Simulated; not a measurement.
Question: Charge is removed step by step from the 4d (averaged over the sub-levels emptied) level of the technetium ion Tc+, starting from [Kr] 4d5 5s1. All-electron calculation, Dirac Kohn-Sham, PBE, spin-unpolarised, spherical densities, finite nucleus; open shells are shared between the two j in proportion to 2j + 1; Fermi nuclear charge, rms radius 4.4112 fm. Program: a radial shooting solver on a logarithmic mesh with Libxc functionals. At the starting occupation the eigenvalue is -14.095 eV. Estimate the energy to remove one whole electron from this level, the eigenvalue at the end, and how far E(n) bends from a straight line.

Answer: Delta-SCF 19.744 eV; final eigenvalue -25.670 eV; the deviation from the straight line is -1.448 eV at 0.5 electron removed, the largest on the grid computed. Slater's transition state (half an electron removed) gives 19.675 eV. Integrating minus the eigenvalue over the occupation (Janak's theorem) gives 19.744 eV. The mean slope of the eigenvalue, de/dn, is 11.6 eV per electron.

Time and hardware: 5 timed runs behind this took 0.12 to 0.14 s of wall time each (median 0.14 s), on one thread (processor not recorded).
